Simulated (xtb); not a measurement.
Someone meant to run GFN2-xTB (xtb) on FIn, charge -1, doublet, at a GFN2-xTB geometry (such geometries of metal compounds can be far from the true shape) (a state made from the parent by changing its charge; the spin is typed, not shown lowest).

xtb was given this input:
```
$ xtb mol.xyz --gfn 2 --chrg -1 --uhf 1 --json

# file mol.xyz
2

In   -0.00000000   -0.00000000   -0.67843840
F     0.00000000    0.00000000    3.69372017
```

The log (banner, timings and long lists left out):

```
   ID    Z sym.   atoms
    1   49 In     1
    2    9 F      2

           -------------------------------------------------
          |                Calculation Setup                |
           -------------------------------------------------

molecular fragmentation (1/2 indicates fragments):
12
# atoms in fragment 1/2:     1     1
 fragment masses (1/2) :      114.82       19.00
CMA distance (Bohr)    :   8.262
constraining FC (au)   :  0.0500

           -------------------------------------------------
          |                 G F N 2 - x T B                 |
           -------------------------------------------------

          ...................................................
          :                      SETUP                      :
          :.................................................:
          :  # basis functions                  14          :
          :  # atomic orbitals                  13          :
          :  # shells                            5          :
          :  # electrons                        11          :
          :  max. iterations                   250          :
          :  Hamiltonian                  GFN2-xTB          :
          :  restarted?                      false          :
          :  GBSA solvation                  false          :
          :  PC potential                    false          :
          :  electronic temp.          300.0000000     K    :
          :  accuracy                    1.0000000          :
          :  -> integral cutoff          0.2500000E+02      :
          :  -> integral neglect         0.1000000E-07      :
          :  -> SCF convergence          0.1000000E-05 Eh   :
          :  -> wf. convergence          0.1000000E-03 e    :
          :  Broyden damping             0.4000000          :
          :  net charge                         -1          :
          :  unpaired electrons                  1          :
          ...................................................

 iter      E             dE          RMSdq      gap      omega  full diag
   1     -6.0523942 -0.605239E+01  0.101E+01    0.00       0.0  T
   2     -6.0535099 -0.111575E-02  0.391E+00    0.00       1.0  T
   3     -6.0537685 -0.258563E-03  0.110E+00    0.00       1.0  T
   4     -6.0537753 -0.687151E-05  0.532E-01    0.00       1.0  T
   5     -6.0537804 -0.508182E-05  0.227E-01    0.00       1.0  T
   6     -6.0537808 -0.330593E-06  0.202E-02    0.00       3.5  T
[...]
         :: total energy              -6.053780776289 Eh    ::
[...]
         5        2.0000           -0.0630609              -1.7160
         6        0.5000           -0.0428712              -1.1666 (HOMO)
         7        0.5000           -0.0428712              -1.1666 (LUMO)
         8        0.0000           -0.0331506              -0.9021
         9                          0.0917154               2.4957
        10                          0.0917154               2.4957
        11                          0.1102099               2.9990
        12                          0.1102099               2.9990
        13                          0.1358615               3.6970
      -------------------------------------------------------------
                  HL-Gap            0.0000000 Eh            0.0000 eV
             Fermi-level           -0.0478969 Eh           -1.3033 eV

     #   Z          covCN         q      C6AA      α(0)
     1  49 In       0.000    -0.078   785.165    73.350
     2   9 F        0.000    -0.922    22.782     5.559

 Mol. C6AA /au·bohr⁶  :       1023.977195
 Mol. C8AA /au·bohr⁸  :     127363.503894
 Mol. α(0) /au        :         78.909750

Wiberg/Mayer (AO) data.
largest (>0.10) Wiberg bond orders for each atom

 ---------------------------------------------------------------------------
     #   Z sym  total        # sym  WBO       # sym  WBO       # sym  WBO
 ---------------------------------------------------------------------------
     1  49 In   0.151 --     2 F    0.151
     2   9 F    0.151 --     1 In   0.151
 ---------------------------------------------------------------------------

molecular dipole:
                 x           y           z       tot (Debye)
 q only:        0.000       0.000      -6.337
   full:       -0.000      -0.000      -6.234      15.846
molecular quadrupole (traceless):
                xx          xy          yy          xz          yz          zz
 q only:       22.530       0.000      22.530       0.000       0.000     -45.059
  q+dip:       22.802       0.000      22.802      -0.000      -0.000     -45.605
   full:       22.541       0.000      22.541      -0.000      -0.000     -45.083

           -------------------------------------------------
          | TOTAL ENERGY               -6.053780776289 Eh   |
          | GRADIENT NORM               0.015800905271 Eh/α |
          | HOMO-LUMO GAP               0.000000000000 eV   |
           -------------------------------------------------

normal termination of xtb
```

### Question
Find the mistake and give the fix.

### Answer
Coordinates in bohr were typed where the program reads ångström. The run ends without an error, but with the wrong result: -6.05378 Eh against -6.12081 Eh for the correct input (42.06 kcal/mol). Signs: gradient norm 0.016 Eh/bohr in place of 0.000 Eh/bohr. Mend: convert the coordinates to ångström or declare the unit.
```diff
-In   -0.00000000   -0.00000000   -0.67843840
-F     0.00000000    0.00000000    3.69372017
+In    -0.00000000    -0.00000000    -0.35901414
+F      0.00000000     0.00000000     1.95463254
```
